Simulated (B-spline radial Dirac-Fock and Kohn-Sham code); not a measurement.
**The N5-O23O23 Auger spectrum of Bk⁴⁺**

System: the Bk⁴⁺ ion, 1s2 2s2 2p6 3s2 3p6 3d10 4s2 4p6 4d10 4f14 5s2 5p6 5d10 5f7 6s2 6p6, inside a Watson sphere of charge -4 and radius 2.2 Å (a model of the Madelung potential; inside it an electron's potential energy is raised by 26.2 eV).

Method: ΔSCF Dirac-Fock with Breit, self-energy and vacuum polarisation, finite nucleus, configuration average. Computed with a B-spline atomic structure program. The two-hole levels come from diagonalising the Coulomb interaction among the jj configurations; intensities are independent-particle Coulomb rates. Kinetic energies are from the vacuum level. The model has no electron correlation. Open outer shells are spectators and are not coupled to the holes.

```
kinetic energy (eV)  J  leading jj holes (weight)  leading LS term (weight)  intensity (%)
              193.3  0                O2O2 (1.00)                ³P0 (0.63)            6.3
              273.2  2                O2O3 (1.00)                ¹D2 (0.69)           70.0
              276.2  1                O2O3 (1.00)                ³P1 (1.00)            2.5
              347.7  0                O3O3 (1.00)                ¹S0 (0.63)            1.6
              353.6  2                O3O3 (1.00)                ³P2 (0.69)           19.6
```

The strongest line, by its leading LS label ¹D2, lies at 273.2 eV. The mean weight of the leading component is 1.00 in jj and 0.73 in LS coupling, so jj labels describe these levels better.
